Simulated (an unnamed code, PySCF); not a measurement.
Gas-phase reaction R1 → P1 + P2, each structure at its B3LYP-D3(BJ)/def2-TZVP stationary point, reached from a drawn start (curvature not checked).
R1, FH7OSi2 (SMILES F.[SiH3]O[SiH3]) (charge 0, multiplicity 1):
```xyz
11

Si     1.522    -0.114     0.519
O     -0.005    -0.061    -0.142
Si    -1.494     0.488     0.359
H      2.404    -0.743    -0.481
H      1.967     1.263     0.825
H      1.484    -0.911     1.765
H     -1.890    -0.237     1.586
H     -2.442     0.225    -0.738
H     -1.407     1.936     0.646
F     -0.083    -1.107    -2.602
H     -0.055    -0.739    -1.737
```
P1: FH3Si (SMILES F[SiH3]), charge 0, multiplicity 1.
P2: H4OSi (SMILES O[SiH3]), charge 0, multiplicity 1.

P less R. No zero-point or thermal terms. One arrangement of each flexible species, with no search for the lowest. No counterpoise correction.

Frozen-core correlation throughout. CBS: X⁻³ extrapolation of the correlation energy, Hartree–Fock from the larger set.

The values were computed with the unnamed code with Gaussian orbitals; PySCF for the D3/D4 terms. No computed number here is a measurement.

PBE/def2-TZVPPD gives -3.0 kJ/mol for the reaction energy.

Question: Where do these levels fall relative to PBE: PBE-D3(BJ)/def2-TZVPPD, r2SCAN/def2-TZVPPD, PBE0/def2-TZVPPD, wB97M-V/def2-TZVPPD, B2PLYP/def2-TZVPPD, MP2/CBS(aug-cc-pV(T+d)Z, aug-cc-pV(Q+d)Z), MP2/CBS(aug-cc-pV(T+d)Z, aug-cc-pV(Q+d)Z) + ΔCCSD(T)/aug-cc-pV(T+d)Z.

Answer: Each level's reaction energy less PBE's: PBE-D3(BJ)/def2-TZVPPD 8.1; r2SCAN/def2-TZVPPD 1.5; PBE0/def2-TZVPPD 0.7; wB97M-V/def2-TZVPPD 4.4; B2PLYP/def2-TZVPPD -0.3; MP2/CBS(aug-cc-pV(T+d)Z, aug-cc-pV(Q+d)Z) 7.9; MP2/CBS(aug-cc-pV(T+d)Z, aug-cc-pV(Q+d)Z) + ΔCCSD(T)/aug-cc-pV(T+d)Z 6.9 kJ/mol. 6 of 7 lie above PBE; the widest gap is to PBE-D3(BJ)/def2-TZVPPD.
